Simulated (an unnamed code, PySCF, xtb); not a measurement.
Breaking the Al1–H2 bond in AlH5O2 (SMILES O.[OH][AlH2]) (multiplicity 1 held, fragments rigid). Energies count from the point at 1.584 Å.
Geometry at that point (charge 0, multiplicity 1):
```xyz
8

Al     0.63693    -0.33807    -0.21650
H      1.18158    -1.61422     0.54739
H      1.63709     0.67314    -0.92460
O     -0.97879    -0.43239    -0.86835
H     -1.40640    -1.25386    -1.10929
O     -0.12701     0.91550     1.16271
H     -1.04336     0.90074     0.82910
H      0.19749     1.82425     1.11703
```

U- levels take the lowest unrestricted solution at each point, which mixes spins at long bonds. Active spaces are followed from a long bond inwards. Levels need not reach the same state.

Cores are frozen in the correlated methods. Rows in 6-31G* carry no dispersion term and start afresh at each structure (6-31G* with six Cartesian d functions).

Codes used: unnamed code; PySCF for 6-31G* rows; xtb for the GFN methods. Each number belongs to the level named beside it. The GFN methods have no spin term and hold the electronic entropy of 300 K.

Energies in kcal/mol.

```tsv
R (Å)	GFN2-xTB	U-r2SCAN/cc-pV(T+d)Z	R-B3LYP/6-31G*	SC-NEVPT2 on CASSCF(2,2)/cc-pV(T+d)Z	FIC-MRCISD+Q on CASSCF(2,2)/cc-pV(T+d)Z
1.267	18.4	24.6	26.0	24.7	24.5
1.426	1.9	5.0	5.5	5.1	4.8
1.584	0.0	0.0	0.0	0.0	0.0
1.742	3.7	2.9	2.6	2.6	3.1
1.901	9.6	9.8	9.5	9.3	10.2
2.138	20.2	23.4	23.1	22.4	23.9
2.376	31.6	37.6	37.5	36.1	38.2
2.772	50.9	59.2	59.7	55.9	59.0
3.168	68.6	71.9	77.8	70.2	74.1
3.643	85.6	79.7	94.4	80.2	84.6
4.277	99.8	84.7	109.2	85.4	89.9
5.068	107.5	87.1	119.6	86.9	91.4
```

Doubts at one or more of the structures used: a spin-contaminated determinant (U-r2SCAN/cc-pV(T+d)Z); a restricted determinant that unrestricted orbitals would lower (R-B3LYP/6-31G*).
